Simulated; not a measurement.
All-electron atom: Co6+ in [Ar] 3d2.75 4f0.25 (fractional occupations, a model configuration). Calculated with a radial shooting solver on a logarithmic mesh with Libxc functionals: scalar-relativistic Kohn-Sham, r2SCAN, spin-polarised, spherical densities, finite nucleus; open shells are filled with parallel spins first; meta-GGA in the generalised Kohn-Sham scheme; Fermi nuclear charge, rms radius 3.7875 fm.

Local quantities along the radius. ELF = 1/(1 + alpha^2) is the electron localisation function; alpha = (tau - tau_W)/tau_unif compares the Pauli kinetic energy density with that of the uniform gas (summed over spins); s = |grad rho|/(2 (3 pi^2)^(1/3) rho^(4/3)) is the reduced gradient. tau is taken from the large components.

r (bohr),ELF,alpha,s
0.00186,1.000,0.01676,0.5065
0.002422,1.000,0.01692,0.4800
0.003179,1.000,0.01744,0.4615
0.00414,1.000,0.01838,0.4507
0.00539,1.000,0.01989,0.4464
0.007075,1.000,0.02234,0.4484
0.009213,0.999,0.02604,0.4570
0.01209,0.999,0.03218,0.4736
0.01575,0.998,0.04223,0.4989
0.0205,0.996,0.06024,0.5359
0.02691,0.991,0.09694,0.5895
0.03505,0.970,0.1748,0.6586
0.04563,0.886,0.3589,0.7368
0.0599,0.607,0.8050,0.7770
0.07799,0.320,1.459,0.6579
0.1016,0.319,1.461,0.3985
0.1333,0.588,0.8364,0.2937
0.1736,0.796,0.5060,0.3897
0.2278,0.812,0.4816,0.5921
0.2967,0.510,0.9801,0.8155
0.3863,0.162,2.279,0.6041
0.5071,0.446,1.115,0.2129
0.6603,0.794,0.5086,0.3811
0.8597,0.808,0.4871,0.7063
1.128,0.592,0.8294,1.300
1.469,0.121,2.695,2.473
1.913,0.005,14.69,3.345
2.511,0.003,17.89,2.000
3.27,0.003,19.69,3.252
4.293,0.001,39.09,7.580
5.589,0.000,151.0,22.38

On this mesh the ELF has minima near r = 0.089, 0.39 bohr, which separate the shells, and maxima near 0.20 (0.83), 0.76 (0.83).

Timing: the calculation behind this needed 0.15 s of wall time on one thread (processor not recorded).
